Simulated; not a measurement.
Exchange energies: the exact (Fock) value of the Kohn-Sham orbitals and density-functional approximations, in hartree. Species: Og [Rn] 5f14 6d10 7s2 7p6; Ac27+ [Kr] 4d10 4f14 5s2; O+ [He] 2s2 2p3; Bh [Rn] 5f14 6d5 7s2. All-electron calculation, non-relativistic Kohn-Sham, r2SCAN, spin-polarised, spherical densities, point nucleus; meta-GGA in the generalised Kohn-Sham scheme. Program: a radial shooting solver on a logarithmic mesh with Libxc functionals. Every spin shell is full or empty, so the densities are truly spherical. Functionals are evaluated on that one density, not self-consistently.

| functional | Og | Ac27+ | O+ | Bh |
|---|---|---|---|---|
| exact | -645.786 | -383.102 | -7.90295 | -553.145 |
| LDA | -624.92 | -368.16 | -7.0787 | -534.67 |
| PBE | -643.43 | -381.58 | -7.8365 | -551.26 |
| PW86 | -642.26 | -381.42 | -7.9450 | -550.43 |
| OPTX | -660.51 | -390.53 | -7.8972 | -565.41 |
| WC | -642.12 | -380.40 | -7.7151 | -550.04 |
| SOGGA | -635.56 | -375.96 | -7.5438 | -544.22 |
| G96 | -648.61 | -384.67 | -7.8941 | -555.70 |
| EV93 | -641.65 | -381.45 | -8.1230 | -549.89 |
| r2SCAN | -643.85 | -382.11 | -7.8974 | -551.77 |
| Tao-Mo | -640.29 | -379.66 | -7.9193 | -548.53 |
| MVS | -645.69 | -383.10 | -7.8844 | -553.29 |

Time and hardware: 4 timed runs behind this needed 0.09 to 0.36 s of wall time each, on one thread (processor not recorded).
